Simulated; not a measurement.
Total energies of `C[SiH](F)[SiH2]F`.

```json
{"atom": "C1", "x (Å)": "0.8767", "y (Å)": "1.4906", "z (Å)": "0.1261"}
{"atom": "Si2", "x (Å)": "-0.5366", "y (Å)": "0.3672", "z (Å)": "0.5643"}
{"atom": "F3", "x (Å)": "-1.9248", "y (Å)": "1.0570", "z (Å)": "0.1268"}
{"atom": "Si4", "x (Å)": "-0.4102", "y (Å)": "-1.6954", "z (Å)": "-0.5666"}
{"atom": "F5", "x (Å)": "1.0031", "y (Å)": "-2.3720", "z (Å)": "-0.1940"}
{"atom": "H6", "x (Å)": "0.9077", "y (Å)": "1.6891", "z (Å)": "-0.9475"}
{"atom": "H7", "x (Å)": "0.7949", "y (Å)": "2.4440", "z (Å)": "0.6534"}
{"atom": "H8", "x (Å)": "1.8227", "y (Å)": "1.0220", "z (Å)": "0.4126"}
{"atom": "H9", "x (Å)": "-0.5982", "y (Å)": "0.1568", "z (Å)": "2.0363"}
{"atom": "H10", "x (Å)": "-1.4857", "y (Å)": "-2.6406", "z (Å)": "-0.1682"}
{"atom": "H11", "x (Å)": "-0.4494", "y (Å)": "-1.5188", "z (Å)": "-2.0432"}
```

Total charge 0; spin multiplicity 1. The structure was optimised at the PBE0-D4/def2-TZVP level. It is one conformer, not always the lowest. Basis def2-TZVPP, the Gaussian-basis code of the program.

RPA on PBE orbitals: Hartree–Fock energy of these orbitals -818.30243 Eh, correlation -1.50851 Eh (frozen core).

```
             functional  energy without D4 (Eh)  D4 term (kJ/mol)
            LDA (SPW92)              -816.64525                 –
                    PBE              -820.08721             -21.6
                 revPBE              -820.43306             -61.2
                   BLYP              -820.59267             -46.7
                 r2SCAN              -820.48350              -5.4
                 B97M-V              -820.42540                 –
                   PBE0              -820.15575             -18.4
                r2SCANh              -820.46854              -5.7
                r2SCAN0              -820.44741              -6.3
HSE06 (plane-wave form)              -820.13162             -17.3
                  BHLYP              -820.55090             -27.9
                LC-ωPBE              -820.33277                 –
                 B2PLYP              -820.25936                 –
               PBE-QIDH              -819.96133                 –
```

Problem. Give the same for B3LYP, CAM-B3LYP, ωB97X-V, ωB97M-V. (Best estimate.)

Solution. The program gave:
```
functional  energy without D4 (Eh)  D4 term (kJ/mol)
     B3LYP              -820.69306             -34.8
 CAM-B3LYP              -820.59106             -18.8
   ωB97X-V              -820.47484                 –
   ωB97M-V              -820.52160                 –
```

B3LYP takes the VWN-RPA correlation (the form of Gaussian; ORCA's B3LYP/G). HSE06 is the plane-wave form, built on full-range PBE exchange. The double hybrids freeze the cores in their second-order part.

LC-ωPBE has ω = 0.4 bohr⁻¹.

Wall times of runs on this molecule (11 atoms): PBE0-D4/def2-TZVPP single point, 2.9 s; wB97X-V/def2-TZVPP single point, 8 s; B97M-V/def2-TZVPP single point, 9 s; wB97M-V/def2-TZVPP single point, 12 s; PBE0-D4/def2-TZVP relaxation, 21 s; PBE0-D4/def2-TZVP vibrational analysis, 2.2 min. They ran on 4 threads of Arm Neoverse V1. The hosts were shared, and the program was a development build.
